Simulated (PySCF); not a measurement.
## A series of derivatives of CN(C)[SiH2]N(C)C

Parent skeleton `[CH3:1][N:2]([CH3:3])[SiH2:4][N:5]([CH3:6])[CH3:7]`; one hydrogen on atom 1 is replaced by X. Hydrogens on one atom are averaged.

- structure optimised with PBE0-D3(BJ)/def2-SVP
- σ from GIAO-PBE0/pcSseg-1
- run in PySCF 2.14
- no solvent, relativity neglected, rapidly exchanging positions averaged, one computed conformer

δ = σ(ref) − σ, references computed at the same level: ¹³C and ²⁹Si and ¹H against TMS; NH3 for ¹⁵N.

Parent (X = H): C1 37.7, N2 26.9, C3 37.7, Si4 -20.0, N5 26.9, C6/C7 37.7, H(C1) 2.47, H(C3) 2.47, H(Si4) 4.67 ppm. Effects are Δδ = δ(X) − δ(H), positive for deshielding.

Task: Order these by the shift of H(C1), most shielded first.
A. X = isopropenyl
B. X = CH2CN
C. X = CH3

Result: C (+0.23 ppm), B (+0.45 ppm), A (+0.70 ppm).

Task: Order these by the shift of C1, most shielded first.
A. X = CH3
B. X = isopropenyl
C. X = CH2CN

Result: A (+6.1 ppm), C (+9.4 ppm), B (+19.4 ppm).

Experimental scales use liquid or dissolved standards, which lie at an offset from isolated NH3 (liquid NH3: subtract about 20 ppm). Unscaled 15N shifts of sp2 nitrogen come out 20 to 40 ppm too high even then.

Timing: 4 timed runs behind this (PBE0/pcSseg-1 NMR shielding; inputs of 21 to 28 atoms) needed 34 to 63 s of wall time each, on one thread of Arm Neoverse V1 or Arm Neoverse V2 (where recorded). Some hosts were shared with other jobs.
